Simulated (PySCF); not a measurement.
Lowest triplet excitation (TDA) (eV) of eight silicon and germanium compounds: TDA-PBE beside TDA-CAM-B3LYP, computed with PySCF for isolated molecules in the bases named; differences from unrounded values. The eight are the first of their class met in an unordered collection, after screening for sound electronic states; none was chosen by its value. Each molecule has one DFT geometry for both levels.

| molecule | basis | TDA-CAM-B3LYP | TDA-PBE | difference |
|---|---|---|---|---|
| CH7FOSi2, SMILES C[SiH2]O[SiH2]F | def2-SVPD | 7.37 | … | … |
| Si(NMe2)(SH) (C2H7NSSi), SMILES CN(C)[Si]S (connectivity only; charge and spin as stated), neutral, multiplicity 1 | def2-SVPD | 2.91 | 2.89 | -0.03 |
| ethoxymethyl(methyl)silane (C4H12OSi), SMILES CCOC[SiH2]C | def2-SVPD | 6.33 | … | … |
| CH₇NSi₃, SMILES [SiH3][Si@H]1N=C[SiH2]1 | def2-SVPD | 2.94 | 2.75 | -0.19 |
| C2H4N2OSi, SMILES O[Si@H]1C=NC=N1 | def2-SVPD | 2.81 | 2.23 | -0.58 |
| C₂H₄FNOSi, SMILES C[Si@H](OC#N)F | def2-SVPD | 6.59 | … | … |
| Ge(H)3(NMe2) (C2H9GeN), SMILES C[N](C)[GeH3] | def2-SVPD | 5.25 | 4.37 | -0.88 |
| C4H8Si, SMILES CC([SiH3])=C=C | def2-SVPD | 4.43 | 4.42 | -0.01 |

Problem. Some entries are withheld; supply them. (Estimate from the structure and the level; the computed values follow.)

Solution. 
- CH7FOSi2, SMILES C[SiH2]O[SiH2]F, TDA-PBE: 6.43
- CH7FOSi2, SMILES C[SiH2]O[SiH2]F, difference: -0.94
- C₂H₄FNOSi, SMILES C[Si@H](OC#N)F, TDA-PBE: 6.34
- C₂H₄FNOSi, SMILES C[Si@H](OC#N)F, difference: -0.25
- ethoxymethyl(methyl)silane (C4H12OSi), SMILES CCOC[SiH2]C, TDA-PBE: 5.16
- ethoxymethyl(methyl)silane (C4H12OSi), SMILES CCOC[SiH2]C, difference: -1.17

TDA-PBE lies below TDA-CAM-B3LYP in 8 and above it in 0 of the eight; the mean signed difference is -0.51 and the largest -1.17 eV.
